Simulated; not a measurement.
## Reading a saddle point

A first-order saddle point of C$_{2}$H$_{11}$NOSi$_{2}$, singlet, PBE0-D4/def2-TZVP, with one imaginary mode of 728i cm⁻¹:

```json
{"atom": "Si1", "x (Å)": "-0.1567", "y (Å)": "0.9602", "z (Å)": "-0.2020"}
{"atom": "N2", "x (Å)": "0.6118", "y (Å)": "-0.6438", "z (Å)": "-0.8181"}
{"atom": "C3", "x (Å)": "0.4877", "y (Å)": "-1.8441", "z (Å)": "0.0105"}
{"atom": "O4", "x (Å)": "0.4993", "y (Å)": "1.4347", "z (Å)": "1.2030"}
{"atom": "C5", "x (Å)": "1.8118", "y (Å)": "1.3625", "z (Å)": "0.4605"}
{"atom": "H6", "x (Å)": "1.5263", "y (Å)": "-0.0208", "z (Å)": "-0.6028"}
{"atom": "H7", "x (Å)": "-0.1447", "y (Å)": "1.8303", "z (Å)": "-1.4079"}
{"atom": "Si8", "x (Å)": "-2.4052", "y (Å)": "0.3513", "z (Å)": "0.2067"}
{"atom": "H9", "x (Å)": "0.4741", "y (Å)": "-0.8264", "z (Å)": "-1.8065"}
{"atom": "H10", "x (Å)": "1.1857", "y (Å)": "-2.6142", "z (Å)": "-0.3199"}
{"atom": "H11", "x (Å)": "0.7214", "y (Å)": "-1.5767", "z (Å)": "1.0419"}
{"atom": "H12", "x (Å)": "-0.5281", "y (Å)": "-2.2405", "z (Å)": "-0.0212"}
{"atom": "H13", "x (Å)": "2.5118", "y (Å)": "0.8226", "z (Å)": "1.1066"}
{"atom": "H14", "x (Å)": "2.1825", "y (Å)": "2.3805", "z (Å)": "0.3203"}
{"atom": "H15", "x (Å)": "-2.5503", "y (Å)": "-0.6626", "z (Å)": "1.2909"}
{"atom": "H16", "x (Å)": "-2.9950", "y (Å)": "-0.2482", "z (Å)": "-1.0298"}
{"atom": "H17", "x (Å)": "-3.2322", "y (Å)": "1.5352", "z (Å)": "0.5680"}
```

Computed with an electronic-structure code (basis: def2-TZVPP and def2-QZVPP); correlated methods freeze the cores. Extrapolation: Hartree–Fock as exp(−7.88 √X), correlation as X^−2.97.

Q: Which contacts change along the imaginary mode, and what lies on either side? (A judgement: the text doesn't fix the answer.)

A: Computed: The step is C₂H₁₁NOSi₂ (CN[SiH]([SiH3])OC) → CH₆OSi₂ ([SiH3][SiH]1[CH2][O]1) + CH₅N ([CH3][NH2]) (still joined by a long Si–N bond), with the molecules in contact on both sides. Shortening one way: Si1–C5, N2–H6; lengthening the same way: Si1–N2, C5–H6.
```json
{"pair": "Si1–C5", "one side (Å)": "2.68", "saddle (Å)": "2.12", "other side (Å)": "1.81"}
{"pair": "N2–H6", "one side (Å)": "3.11", "saddle (Å)": "1.13", "other side (Å)": "1.01"}
{"pair": "Si1–N2", "one side (Å)": "1.71", "saddle (Å)": "1.88", "other side (Å)": "2.19"}
{"pair": "C5–H6", "one side (Å)": "1.10", "saddle (Å)": "1.77", "other side (Å)": "3.36"}
```

Q: Which side is lower, and how far does the saddle lie above each? (An estimate is asked for; the value comes from the calculation.)

A: Computed: The side with Si1–N2, C5–H6 short is lower by 195.4 kJ/mol; the saddle lies 290.5 kJ/mol above it and 95.1 kJ/mol above the other (CCSD(T) at an estimated basis limit (MP2 extrapolated from triple and quadruple zeta, plus CCSD(T) − MP2 in triple zeta); electronic energies).

No T1 diagnostic of these runs exceeds 0.014.

Labels in which every atom is bracketed show which atoms are joined, not bond orders.

For scale, one of the runs: CCSD(T)/def2-TZVPP, 362 basis functions (an equivalent command: `dft run in.yaml --threads 3 --backend cuda`). Hardware: 3 CPU threads and a share of one NVIDIA H100, shared host. Wall time 19 s; peak host memory 0.86 GiB.
